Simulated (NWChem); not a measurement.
System: C5H4O; SMILES C1OC=C1C#C

NWChem input:

```
start job
memory heap 200 mb stack 900 mb global 1100 mb
geometry units angstroms
  C      2.662224    -0.417572     0.295963
  C      1.491404    -0.188446     0.143317
  C      0.127568     0.035206    -0.013219
  C     -0.696211     0.978492    -0.506578
  O     -1.880704     0.335852    -0.229146
  C     -1.116213    -0.752431     0.333841
  H      3.687640    -0.597791     0.419707
  H     -0.646046     1.939508    -0.979389
  H     -1.276296    -1.679310    -0.214831
  H     -1.330313    -0.885312     1.393433
end
basis spherical
  * library def2-svp
end
dft
  xc xpbe96 cpbe96
  disp vdw 4
  iterations 150
end
driver
  maxiter 120
end
task dft optimize
task dft freq
```

The level has its own optimisation; frequencies are unscaled. Brackets give each atom's bonded neighbours.

Q: What results follow from this input? (PBE-D3(BJ)/def2-SVP.) Quantities: r C–C [C(CC)–C(CH)] (Å); r C–H [C(CH)–H(C)] (Å); r C–C [C(CC)–C(CCC)] (Å); r C–C [C(CCC)–C(CHO)] (Å); highest harmonic frequency (cm⁻¹); lowest (cm⁻¹); zero-point energy (kcal/mol); dipole (D).

A: 
```
Quantity                           Result
---------------------------------  ------
r C–C [C(CC)–C(CH)] (Å)             1.229
r C–H [C(CH)–H(C)] (Å)              1.081
r C–C [C(CC)–C(CCC)] (Å)            1.401
r C–C [C(CCC)–C(CHO)] (Å)           1.369
highest harmonic frequency (cm⁻¹)    3409
lowest (cm⁻¹)                         172
zero-point energy (kcal/mol)         44.1
dipole (D)                           0.44
```
